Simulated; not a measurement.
Results of a calculation; reference values are marked as such.
Numerical settings for neutral roentgenium, [Rn] 5f14 6d10 7s1. Code: a radial shooting solver on a logarithmic mesh with Libxc functionals. Model: scalar-relativistic Kohn-Sham, PBE, spin-polarised, spherical densities, finite nucleus; open shells are filled with parallel spins first (spin-orbit coupling, left out, can overturn this in heavy ions); Fermi nuclear charge, rms radius 6.05 fm (estimated from 0.836 A^(1/3) + 0.57 fm). The defaults (mesh step 0.008 in ln r, mesh end at 40 bohr or more with all orbitals vanishing there, Anderson mixing 0.5 over 9 steps, residual threshold near 1e-9 with the energy settled to 1e-9 hartree or 1e-11 of itself, here a cap of 59 iterations) give E = -45781.155 hartree and 6d at -6.152 eV in 15 iterations. Run on one thread of a shared host, so times are rough (Arm Neoverse V2): 0.36 s of CPU time, 0.36 s wall, 15 iterations on 2440 mesh points. Changes against that run (0 stands for a change within the tolerance of the run):

[
 {"setting": "mesh step in ln r 0.12", "iterations": "2", "converged": "no", "E (mhartree)": "diverged", "e(6d) (meV)": "-", "CPU (s)": "0.01"},
 {"setting": "mesh step in ln r 0.02", "iterations": "15", "converged": "yes", "E (mhartree)": "+0.00482", "e(6d) (meV)": "0", "CPU (s)": "0.15"},
 {"setting": "mesh step in ln r 0.03", "iterations": "15", "converged": "yes", "E (mhartree)": "+0.0493", "e(6d) (meV)": "0", "CPU (s)": "0.11"},
 {"setting": "mesh end (bohr) 20", "iterations": "15", "converged": "yes", "E (mhartree)": "0", "e(6d) (meV)": "0", "CPU (s)": "0.36"},
 {"setting": "mesh end (bohr) 400", "iterations": "15", "converged": "yes", "E (mhartree)": "0", "e(6d) (meV)": "0", "CPU (s)": "0.37"},
 {"setting": "residual threshold 1e-16", "iterations": "59", "converged": "no", "E (mhartree)": "0", "e(6d) (meV)": "0", "CPU (s)": "0.64"},
 {"setting": "residual threshold 1e-13", "iterations": "26", "converged": "yes", "E (mhartree)": "0", "e(6d) (meV)": "0", "CPU (s)": "0.45"},
 {"setting": "mixing 1.5", "iterations": "16", "converged": "yes", "E (mhartree)": "0", "e(6d) (meV)": "0", "CPU (s)": "0.38"},
 {"setting": "linear mixing, mixing 0.8", "iterations": "59", "converged": "no", "E (mhartree)": "+1.53e+04", "e(6d) (meV)": "-1.27e+05", "CPU (s)": "2.4"},
 {"setting": "linear mixing, mixing 0.5", "iterations": "31", "converged": "yes", "E (mhartree)": "0", "e(6d) (meV)": "0", "CPU (s)": "0.64"},
 {"setting": "mixing history 2", "iterations": "22", "converged": "yes", "E (mhartree)": "0", "e(6d) (meV)": "0", "CPU (s)": "0.5"},
 {"setting": "iteration cap 8", "iterations": "8", "converged": "no", "E (mhartree)": "-0.00753", "e(6d) (meV)": "-2.97", "CPU (s)": "0.22"}
]

No run marked as converged misses the energy by more than 1 mhartree. A mesh that ends early acts as a hard wall.
